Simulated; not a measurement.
`[CH3][Ti]([Cl])([Cl])[Cl]` + H₂O → `[CH3][Ti]([OH])([Cl])[Cl]` + HCl at 700 K and 1 bar (formal hydrolysis of a Ti–Cl bond).

Isolated molecules relaxed with PBE0-D4/def2-TZVP; ΔE leaves out vibrations. CCSD(T)/CBS adds triple-zeta CCSD(T) − MP2 to the extrapolated MP2 energy (def2 sets, frozen cores). This one scheme is used for every species. For Ti outer-core shells are correlated without core-valence functions, which leaves a few kJ/mol of doubt a bond. Scalar relativity is left out up to krypton. One conformer a species, not always the lowest.

```tsv
species	CCSD(T)/CBS energy (Eh)	H − E (kJ/mol)	S (J/(mol·K))
`[CH3][Ti]([Cl])([Cl])[Cl]`	-2268.31189	179.4	486.9
H₂O	-76.37941	80.5	218.4
`[CH3][Ti]([OH])([Cl])[Cl]`	-1884.30053	216.0	515.9
HCl	-460.38127	38.4	211.8
```

H − E and S are ideal-gas, rigid-rotor, harmonic terms from PBE0-D4/def2-TZVP, for one conformer and one mirror image of each species. 1 Eh = 2625.50 kJ/mol, R = 8.31446 J/(mol·K).

**Question.** By hand: ΔE, ΔH, ΔS and ΔG.

**Answer.** ΔE = (-1884.30053) + (-460.38127) − (-2268.31189) − (-76.37941) = 0.00950 Eh = 24.9 kJ/mol. Δ(H − E) = 216.0 + 38.4 − 179.4 − 80.5 = -5.5, so ΔH = 19.4 kJ/mol. ΔS = 515.9 + 211.8 − 486.9 − 218.4 = 22.4 J/(mol·K). ΔG = 19.4 − 700 × (22.4)/1000 = 3.7 kJ/mol.

**Question.** By hand: the equilibrium constant, and the temperature at which ΔG would vanish if ΔH and ΔS stayed fixed.

**Answer.** log₁₀ K = −ΔG/(RT ln 10) = -0.3. ΔG = 0 at ΔH/ΔS = 866 K.

TΔS isn't small against ΔH here. The sign of ΔG lies within the doubt. A doubt of 5 kJ/mol in ΔE shifts log₁₀ K by 0.4 here. Other conformers and mirror images would add mixing entropy, several J/(mol·K) or more a flexible species. These are equilibria of isolated gas molecules and say nothing of rates. Largest T1 diagnostic: 0.022 (customary marks: 0.02 for closed shells, 0.045 for open ones).

Wall times of runs on species here (2 to 9 atoms): PBE0-D4/def2-TZVP relaxation (4 runs), 0.65 to 29 s each; PBE0-D4/def2-TZVP vibrational analysis (4 runs), 0.8 s to 2.2 min each. They ran on 2 to 4 threads of AMD EPYC 7R43 or Intel Xeon Platinum 8488C (where recorded). Some hosts were shared with other jobs. The program was a development build.
